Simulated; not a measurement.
Reactions of C2H9BSSi (`BCS[SiH2]C`).

Isolated molecules relaxed with PBE0-D4/def2-TZVP; ΔE leaves out vibrations. CCSD(T)/CBS is the MP2 limit (def2-TZVPP, def2-QZVPP) plus CCSD(T) − MP2 in def2-TZVPP, frozen cores. This one scheme is used for every species. Triplets are unrestricted, without spin–orbit coupling. For Ge outer-core shells are correlated without core-valence functions, which leaves a few kJ/mol of doubt a bond. Scalar relativity is left out up to krypton. Each species was taken in one conformer, which may not be the lowest. Close contacts that the SMILES don't draw, and that count in the energies: S···B 2.12 Å in `CB[SiH](C)S`; Cl···B 2.11 Å in `B[C](F)(Cl)[GeH3]`.

Q: Order these by ΔE at CCSD(T)/CBS, lowest first. (Best estimate.)
A. `BCS[SiH2]C` → `CB(S)C[SiH3]`
B. `BCS[SiH2]C` + H–F → `BCS[SiH2]F` + CH₄
C. `BCS[SiH2]C` + H–F → `C[SiH2]SCF` + BH₃
D. `BCS[SiH2]C` → `CB[SiH](C)S`
E. `BCS[SiH2]C` → `CCBS[SiH3]`
F. `BCS[SiH2]C` → `BS[SiH2]C` + `[CH2]` (triplet)
G. `BCS[SiH2]C` + `C[C](F)(Cl)[GeH3]` → `B[C](F)(Cl)[GeH3]` + `CCS[SiH2]C`
H. `BCS[SiH2]C` + `CBSCF` → `CBS[SiH2]C` + `BCSCF`

A: B (-140.4 kJ/mol), A (-111.4 kJ/mol), E (-97.2 kJ/mol), D (-38.0 kJ/mol), H (-10.8 kJ/mol), G (+4.5 kJ/mol), C (+95.0 kJ/mol), F (+330.5 kJ/mol).

Largest T1 diagnostic: 0.013, for `BS[SiH2]C`.

Wall-clock times of runs on species here: CCSD(T)/def2-TZVPP single point (17 runs), 0.25 s to 16 min each. They ran on 2 to 4 threads of various AMD EPYC, Arm Neoverse and Intel Xeon processors (where recorded), plus one NVIDIA H100 GPU for 2 of the runs. Some shared hosts and GPUs; development build.
